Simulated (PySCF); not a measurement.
## $^{33}$S chemical shifts

[PySCF: geometry from GFN2-xTB; shielding tensors at PBE0/pcSseg-1 (GIAO); in vacuum; non-relativistic; averaged over atoms made equivalent by symmetry, fast rotation or ring inversion; single conformer]

Shieldings were converted by a linear fit to measured shifts: $^{33}$S: δ = 158.28 − 0.937σ (rms 33.3 ppm, 20 shifts vs sulfate, solution or neat liquid). A few per cent of atoms miss by over 2 rms, more outside the fitted compound classes.

Task: Give the $^{33}$S shifts of `Sc1cccs1`, `C[C@@H](S)[C@H]1C[C@@H]1C#N`, `CSc1cnnn1C(C)C`, `C#CP1(=S)C=C1`.

Result: 
| compound | environment | δ (ppm) |
| --- | --- | --- |
| [SH:1][c:2]1[cH:3][cH:4][cH:5][s:6]1 | S6: aromatic ring sulfur | -83 |
| [SH:1][c:2]1[cH:3][cH:4][cH:5][s:6]1 | S1: thiol sulfur | -336 |
| C[C@@H](S)[C@H]1C[C@@H]1C#N | thiol sulfur | -314 |
| CSc1cnnn1C(C)C | sulfide sulfur | -345 |
| C#CP1(=S)C=C1 | sulfur bonded to P | -512 |

Task: Match the shifts -353, -470, -523, -622 ppm to `CCn1nc(C)c(SC)n1`, `C/N=C\CN(C)[SiH2]S`, `N#CC[SiH2]C[SiH2]S[SiH3]`, `CS[Si@H](O)CCC=O`.

Result: -353: CCn1nc(C)c(SC)n1 (sulfide sulfur); -470: CS[Si@H](O)CCC=O (sulfur bonded to C, Si); -523: C/N=C\CN(C)[SiH2]S (sulfur bonded to Si, H); -622: N#CC[SiH2]C[SiH2]S[SiH3] (sulfur bonded to 2 Si).

Time and hardware: 8 timed runs behind this (PBE0/pcSseg-1 NMR shielding; inputs of 9 to 21 atoms) needed 9.1 s to 2.8 min of wall time each (median 37 s), on one thread of various Arm Neoverse and Intel Xeon processors (where recorded). Some hosts were shared with other jobs, which can slow a run.
